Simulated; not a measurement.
Values are calculated unless marked as measured or tabulated.
Species: Lr I. Configuration: [Rn] 5f14 7s2 7p1.

Code: a radial shooting solver on a logarithmic mesh with Libxc functionals. Model: scalar-relativistic Kohn-Sham, PBE, spin-polarised, spherical densities, finite nucleus; open shells are filled with parallel spins first (spin-orbit coupling, left out, can overturn this in heavy ions); Fermi nuclear charge, rms radius 5.95 fm (estimated from 0.836 A^(1/3) + 0.57 fm).

Energy parts (hartree):
total: -37491.9845
kinetic: 46604.3446
electron-nucleus: -97223.1962
Hartree: 13708.7831
exchange-correlation: -581.9160

Orbitals (lengths in bohr, moments of r in powers of bohr; <r^-3> diverges for s and p1/2):
orbital,occ.,eigenvalue (hartree),<r^-3>
1s up,1,-5650.219,-
1s down,1,-5650.219,-
2s up,1,-1105.649,-
2s down,1,-1105.649,-
2p up,3,-875.8278,78120
2p down,3,-875.8277,78120
3s up,1,-288.9107,-
3s down,1,-288.9106,-
3p up,3,-226.6831,19830
3p down,3,-226.6830,19830
3d up,5,-181.9106,1956
3d down,5,-181.9105,1956
4s up,1,-78.29649,-
4s down,1,-78.29642,-
4p up,3,-58.07225,5529
4p down,3,-58.07217,5529
4d up,5,-41.00555,507.7
4d down,5,-41.00547,507.7
4f up,7,-24.08402,117.9
4f down,7,-24.08394,117.9
5s up,1,-18.37530,-
5s down,1,-18.37515,-
5p up,3,-11.83152,1463
5p down,3,-11.83141,1463
5d up,5,-5.90340,113.8
5d down,5,-5.90324,113.8
6s up,1,-2.69108,-
6s down,1,-2.69035,-
6p up,3,-1.18891,217.7
6p down,3,-1.18804,217.8
5f up,7,-0.52678,14.73
5f down,7,-0.52631,14.74
7s up,1,-0.24561,-
7s down,1,-0.23149,-
6d up,0,-0.11193,5.005
6d down,0,-0.10257,5.357
7p up,1,-0.07789,12.53
7p down,0,-0.05676,13.01

The highest occupied level is 7p up at -2.120 eV. The configuration is held as typed, so some empty levels lie below it. Summed over all electrons, <r^2> = 102.8 bohr^2, which gives a Langevin (diamagnetic) susceptibility term of -81.4 x 10^-6 cm^3/mol. The spin density at the nucleus is -25.21 e/bohr^3 (1s -0.29, 2s 0.06, 3s 0.10, 4s 0.02, 5s 0.17, 6s -0.39, 7s -24.88). The electron density at the nucleus is 1.782e+07 e/bohr^3 (large components only). Spin moment in Bohr magnetons: 1.

Timing: the calculation behind this took 0.37 s (wall time) on one thread (processor not recorded).
